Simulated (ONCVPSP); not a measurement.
# Building the ONCV potential for tin (PBE, scalar-relativistic).

ONCVPSP 4.0.1 input, shortened (lines: element, Z, core and valence counts, functional; n l f; lmax; l rc ep ncon nbas qcut; lloc lpopt rc5 dvloc0; l nproj debl; icmod fcfact rcfact), PBE, scalar-relativistic:

```
  Sn 50.00    7    4        4      upf
    1    0    2.00
    2    0    2.00
    2    1    6.00
    3    0    2.00
    3    1    6.00
    3    2   10.00
    4    0    2.00
    4    1    6.00
    4    2   10.00
    5    0    2.00
    5    1    2.00
    2
    0    1.60    0.00    4    8    4.70
    1    1.65    0.00    3    6    7.90
    2    1.45    0.00    3    8    8.70
    2    5    1.45    0.00
    0    3    2.50
    1    2    0.40
    2    0    1.80
    1    0.45    0.00
```

All-electron outer shells of the reference configuration (PBE, scalar-relativistic, ld1.x):

```
shell  level (eV)  outermost node (bohr)  outermost maximum (bohr)
   3d     -473.43                      –                      0.25
   4s     -133.93                   0.40                      0.74
   4p      -89.70                   0.41                      0.79
   4d      -25.84                   0.39                      0.88
   5s      -10.55                   0.98                      2.01
   5p       -3.69                   1.09                      2.55
```

Q: Is a potential produced?

A: No. ONCVPSP 4.0.1 stopped with "optimize: ERROR ps0norm > uunorm, code will stop": the continuity conditions at rc already need more norm inside rc than the all-electron wave has, so norm conservation cannot be met. It happened in the s channel.

Run time: the ONCVPSP run behind this lasted 0.37 s of wall time on one thread (processor not recorded).
